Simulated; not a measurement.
Task: Name a neutral molecule of C, F, S, Si and H with HOMO energy (ωB97M-V/def2-TZVPP) between -8.80 and -8.50 eV and HOMO energy (PBE0/def2-TZVPP) between -6.70 and -6.40 eV (PBE0-D4/def2-TZVP geometry).

Result: `C=C1S[Si]1(C)F` (-8.73 eV, -6.67 eV); `FC1=CS[SiH2]1` (-8.60 eV, -6.48 eV); `F/C=C(\[SiH3])S` (-8.70 eV, -6.57 eV); `F[SiH]1SC1=S` (-8.57 eV, -6.53 eV). Other molecules can fit too; these were computed, each in one conformer that needn't be the lowest.

Wall-clock times of runs on species here: PBE0-D4/def2-TZVP vibrational analysis (3 runs), 2.3 to 3.3 min each. They ran on 2 to 4 threads of Arm Neoverse V1 or Intel Xeon Platinum 8259CL (where recorded). Some shared hosts; development build.
